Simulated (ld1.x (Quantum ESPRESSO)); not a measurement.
## Building the RRKJ potential for dysprosium (Dy) (LDA (PZ), scalar-relativistic).

```
Element                 : dysprosium (Dy)
Generator               : ld1.x (Quantum ESPRESSO) 7.5
Type                    : norm-conserving RRKJ (Kleinman–Bylander form)
Functional              : LDA (PZ)
Relativity              : scalar-relativistic
Frozen core             : [Kr] 4d10
Valence charge          : 20
Reference configuration : 4f10 5s2 5p6 5d0 6s2 6p0
Partial waves           : 5s (bound): rc 2.15 bohr; 5p (bound): rc 2.55 bohr; 5d (bound, empty): rc 0.65 bohr; 4f (bound): rc 0.80 bohr
Local potential         : all-electron potential smoothed inside 1.95 bohr (lloc = -1)
Core correction         : none
rho0                    : 0.01
```

Occupied shells without a wave of their own: 6s. They enter only through the test configuration that unscreens the potential.

All-electron outer shells of the reference configuration (LDA (PZ), scalar-relativistic, ld1.x):

| shell | level (eV) | outermost node (bohr) | outermost maximum (bohr) |
| --- | --- | --- | --- |
| 4p | -290.99 | 0.28 | 0.51 |
| 4d | -152.87 | 0.26 | 0.53 |
| 5s | -49.06 | 0.63 | 1.16 |
| 5p | -25.47 | 0.67 | 1.33 |
| 6s | -3.90 | 1.57 | 3.40 |
| 4f | -3.32 | – | 0.54 |
| 5d | -1.34 | 0.76 | 2.14 |
| 6p | -1.21 | 1.92 | 4.76 |

Calculated quality:

| Item | Value |
| --- | --- |
| Cutoffs needed | over 300 Ry and over 300 Ry (the cutoffs (Ry, on a coarse ladder) from which the occupation-weighted sum of valence levels, in a spherical-Bessel basis at the reference potential, stays within 10 and 1 mRy of its value at 400 Ry) |
| Ghost test | ghost state, extra bound levels that the all-electron valence spectrum of the same l lacks: d at -37.2 eV; a true bound ghost makes a file unfit for plane-wave use (spherical-Bessel basis up to 400 Ry, 20 bohr box) |
| Configuration tests | no test is counted, since the test run did not reproduce the reference configuration |

Generation and tests took about 9.1 s on one core of a shared server CPU.
